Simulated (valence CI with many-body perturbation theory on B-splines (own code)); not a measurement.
**Cm⁶³⁺: electric-dipole lines**

Level of theory: relativistic CI+MBPT: five valence electrons over a frozen Dirac-Fock core [Ar] 3d10, radial functions for each j: 9 s, 9 p, 8 d, 6 f, 3 g, 1 h, with the one-electron correlation potential Σ1, the two-electron term Σ2, the three-electron term Σ3, Breit, model QED; selected CI, second order for the rest (own B-spline code, finite nucleus).

No measured spectrum was set against this ion. As an estimate, large intervals hold to a few tenths of a per cent, small ones and those within an open d or f shell to about a per cent. Among the levels kept, up to 520 cm⁻¹ of a level comes from second order outside the variational space, and about a tenth of that is noise between levels of different J, which matters for small intervals.

Lines 51 to 100 of 225 in falling wavelength, among levels below 969.64 eV, chosen from the strongest by gf and those to the six lowest levels. Wavelengths and rates use the calculated energies. Electric multipoles are in the length gauge, E1 and E2 with the static RPA response of the core. Weak lines are less certain than strong ones. Lines between different terms over intervals too small for the method are left out, as are lines whose strength nearly cancels. Where a level lies close to another of its J and parity, the split of strength between their lines is uncertain. The highest levels of a list are the least certain.

Levels are named by their leading jj configuration (3d3/2^4 stands for four electrons in 3d with j = 3/2), which in mixed levels can hold well under half, so a name can repeat and another be missing. Letters in brackets count levels of one name in rising energy.

| λ vac (Å) | Upper | Lower | A (s⁻¹) | S (a.u.) |
| --- | --- | --- | --- | --- |
| 66.65 | (4s 4p1/2^2 4p3/2^2) J=3/2 | (4s^2 4p1/2 4p3/2^2) J=3/2 | 2.81e+10 | 1.64e-02 |
| 66.17 | (4s 4p1/2^2 4p3/2 4d5/2) J=3/2 [b] | (4s^2 4p1/2 4p3/2 4d5/2) J=5/2 [a] | 1.70e+10 | 9.74e-03 |
| 65.93 | (4s 4p1/2^2 4p3/2 4d3/2) J=5/2 [b] | (4s^2 4p1/2 4p3/2 4d3/2) J=3/2 [a] | 7.23e+09 | 6.14e-03 |
| 65.68 | (4s 4p1/2^2 4p3/2 4d3/2) J=1/2 [b] | (4s^2 4p1/2 4p3/2 4d3/2) J=3/2 [a] | 6.41e+10 | 1.79e-02 |
| 65.46 | (4s 4p1/2^2 4p3/2 4d5/2) J=7/2 [b] | (4s^2 4p1/2 4p3/2 4d5/2) J=7/2 [a] | 2.62e+10 | 2.90e-02 |
| 64.03 | (4s 4p1/2^2 4p3/2 4d5/2) J=5/2 [b] | (4s^2 4p1/2 4p3/2 4d5/2) J=3/2 [a] | 5.92e+09 | 4.60e-03 |
| 59.61 | (4s 4p1/2^2 4p3/2 4d3/2) J=5/2 [a] | (4s 4p1/2^2 4p3/2^2) J=3/2 | 1.23e+10 | 7.72e-03 |
| 58.83 | (4s 4p1/2^2 4p3/2 4d3/2) J=3/2 [a] | (4s 4p1/2^2 4p3/2^2) J=1/2 | 1.30e+10 | 5.24e-03 |
| 58.58 | (4s^2 4p1/2 4d3/2^2) J=5/2 | (4s^2 4p1/2 4p3/2 4d3/2) J=5/2 [b] | 1.50e+10 | 8.91e-03 |
| 57.65 | (4s^2 4p1/2 4d3/2 4d5/2) J=7/2 | (4s^2 4p1/2 4p3/2 4d5/2) J=7/2 [b] | 8.29e+09 | 6.27e-03 |
| 57.05 | (4s^2 4p1/2 4p3/2 4d3/2) J=3/2 [a] | (4s^2 4p1/2 4p3/2^2) J=1/2 | 1.15e+10 | 4.22e-03 |
| 57.04 | (4s^2 4p1/2 4p3/2 4d3/2) J=1/2 [a] | (4s^2 4p1/2 4p3/2^2) J=1/2 | 1.08e+10 | 1.98e-03 |
| 56.99 | (4s^2 4p1/2 4d3/2 4d5/2) J=5/2 | (4s^2 4p1/2 4p3/2 4d5/2) J=7/2 [b] | 8.68e+09 | 4.76e-03 |
| 55.33 | (4s^2 4p1/2 4d3/2 4d5/2) J=3/2 | (4s^2 4p1/2 4p3/2 4d5/2) J=5/2 [b] | 1.52e+10 | 5.07e-03 |
| 54.84 | (4s^2 4p1/2 4p3/2 4d3/2) J=5/2 [a] | (4s^2 4p1/2 4p3/2^2) J=5/2 | 2.76e+10 | 1.35e-02 |
| 54.52 | (4s^2 4p1/2 4p3/2 4d3/2) J=3/2 [a] | (4s^2 4p1/2 4p3/2^2) J=5/2 | 3.01e+10 | 9.62e-03 |
| 54.06 | (4s 4p1/2^2 4p3/2 4d3/2) J=3/2 [b] | (4s 4p1/2^2 4p3/2^2) J=3/2 | 3.96e+10 | 1.23e-02 |
| 53.65 | (4s^2 4p1/2 4d3/2 4d5/2) J=7/2 | (4s^2 4p1/2 4p3/2 4d5/2) J=5/2 [a] | 1.51e+10 | 9.22e-03 |
| 53.61 | (4s 4p1/2^2 4p3/2 4d3/2) J=3/2 [b] | (4s 4p1/2^2 4p3/2^2) J=1/2 | 1.41e+10 | 4.30e-03 |
| 53.39 | (4s 4p1/2^2 4p3/2 4d3/2) J=5/2 [a] | (4s 4p1/2^2 4p3/2^2) J=5/2 | 2.73e+10 | 1.23e-02 |
| 53.19 | (4s 4p1/2^2 4p3/2 4d3/2) J=3/2 [a] | (4s 4p1/2^2 4p3/2^2) J=5/2 | 5.49e+10 | 1.63e-02 |
| 53.07 | (4s^2 4p1/2 4p3/2 4d3/2) J=5/2 [a] | (4s^2 4p1/2 4p3/2^2) J=3/2 | 4.93e+06 | 2.18e-06 |
| 53.05 | (4s^2 4p1/2 4d3/2^2) J=1/2 | (4s^2 4p1/2 4p3/2 4d3/2) J=1/2 [b] | 3.53e+10 | 5.21e-03 |
| 52.94 | (4s^2 4p1/2 4p3/2 4d3/2) J=7/2 | (4s^2 4p1/2 4p3/2^2) J=5/2 | 7.14e+09 | 4.18e-03 |
| 52.77 | (4s^2 4p1/2 4p3/2 4d3/2) J=3/2 [a] | (4s^2 4p1/2 4p3/2^2) J=3/2 | 1.72e+10 | 4.98e-03 |
| 52.76 | (4s^2 4p1/2 4p3/2 4d3/2) J=1/2 [a] | (4s^2 4p1/2 4p3/2^2) J=3/2 | 2.06e+10 | 2.99e-03 |
| 52.70 | (4s^2 4p1/2 4d3/2 4d5/2) J=7/2 | (4s^2 4p1/2 4p3/2 4d5/2) J=9/2 | 1.37e+10 | 7.93e-03 |
| 52.68 | (4s^2 4p1/2^2 4d3/2) J=3/2 | (4s^2 4p1/2^2 4p3/2) J=3/2 | 4.99e+10 | 1.44e-02 |
| 52.16 | (4s 4p1/2^2 4p3/2 4d3/2) J=1/2 [b] | (4s 4p1/2^2 4p3/2^2) J=3/2 | 3.99e+10 | 5.58e-03 |
| 51.86 | (4s^2 4p1/2 4d3/2 4d5/2) J=9/2 | (4s^2 4p1/2 4p3/2 4d5/2) J=9/2 | 4.97e+10 | 3.42e-02 |
| 51.69 | (4s^2 4p1/2 4p3/2 4f5/2) J=7/2 [a] | (4s^2 4p1/2 4p3/2 4d5/2) J=7/2 [b] | 7.32e+09 | 3.99e-03 |
| 51.67 | (4s^2 4p1/2 4d3/2^2) J=5/2 | (4s^2 4p1/2 4p3/2 4d3/2) J=3/2 [a] | 2.18e+10 | 8.92e-03 |
| 51.63 | (4s 4p1/2^2 4p3/2 4d3/2) J=7/2 | (4s 4p1/2^2 4p3/2^2) J=5/2 | 1.01e+10 | 5.49e-03 |
| 51.39 | (4s^2 4p1/2 4d3/2^2) J=5/2 | (4s^2 4p1/2 4p3/2 4d3/2) J=5/2 [a] | 2.72e+10 | 1.09e-02 |
| 51.35 | (4s^2 4p1/2 4d3/2^2) J=3/2 | (4s^2 4p1/2 4p3/2 4d3/2) J=3/2 [b] | 1.82e+10 | 4.86e-03 |
| 51.05 | (4s^2 4p1/2 4d3/2 4d5/2) J=1/2 | (4s^2 4p1/2 4p3/2 4d5/2) J=3/2 [a] | 3.16e+10 | 4.15e-03 |
| 50.80 | (4s^2 4p1/2 4d3/2 4d5/2) J=7/2 | (4s^2 4p1/2 4p3/2 4d5/2) J=7/2 [a] | 9.32e+09 | 4.83e-03 |
| 50.65 | (4s^2 4p1/2 4d3/2^2) J=3/2 | (4s^2 4p1/2 4p3/2 4d3/2) J=5/2 [b] | 2.54e+10 | 6.52e-03 |
| 49.81 | (4s^2 4p1/2 4p3/2 4d3/2) J=3/2 [b] | (4s^2 4p1/2 4p3/2^2) J=1/2 | 7.37e+09 | 1.80e-03 |
| 49.59 | (4s^2 4p1/2 4p3/2 4d3/2) J=1/2 [b] | (4s^2 4p1/2 4p3/2^2) J=1/2 | 2.05e+09 | 2.47e-04 |
| 48.89 | (4s 4p1/2^2 4p3/2 4d3/2) J=3/2 [b] | (4s 4p1/2^2 4p3/2^2) J=5/2 | 1.81e+10 | 4.18e-03 |
| 48.49 | (4s^2 4p1/2 4p3/2 4d3/2) J=5/2 [b] | (4s^2 4p1/2 4p3/2^2) J=5/2 | 6.41e+09 | 2.16e-03 |
| 48.29 | (4s^2 4p1/2^2 4f5/2) J=5/2 | (4s^2 4p1/2^2 4d5/2) J=5/2 | 2.00e+10 | 6.67e-03 |
| 47.87 | (4s^2 4p1/2 4p3/2 4d3/2) J=3/2 [b] | (4s^2 4p1/2 4p3/2^2) J=5/2 | 5.86e+09 | 1.27e-03 |
| 47.46 | (4s 4p1/2^2 4p3/2 4d3/2) J=5/2 [b] | (4s 4p1/2^2 4p3/2^2) J=5/2 | 1.04e+10 | 3.30e-03 |
| 47.10 | (4s^2 4p1/2 4p3/2 4d3/2) J=5/2 [b] | (4s^2 4p1/2 4p3/2^2) J=3/2 | 3.38e+09 | 1.04e-03 |
| 46.54 | (4s^2 4p1/2 4d3/2^2) J=1/2 | (4s^2 4p1/2 4p3/2 4d3/2) J=3/2 [a] | 3.56e+10 | 3.54e-03 |
| 46.51 | (4s^2 4p1/2 4p3/2 4d3/2) J=3/2 [b] | (4s^2 4p1/2 4p3/2^2) J=3/2 | 2.04e+09 | 4.06e-04 |
| 46.32 | (4s^2 4p1/2 4p3/2 4d3/2) J=1/2 [b] | (4s^2 4p1/2 4p3/2^2) J=3/2 | 3.99e+10 | 3.92e-03 |
| 46.11 | (4s^2 4p1/2 4p3/2 4f5/2) J=7/2 [a] | (4s^2 4p1/2 4p3/2 4d5/2) J=7/2 [a] | 2.09e+10 | 8.09e-03 |

The run behind this took 4.1 min on one thread of Arm Neoverse V1. The host was shared, so the time is rough.
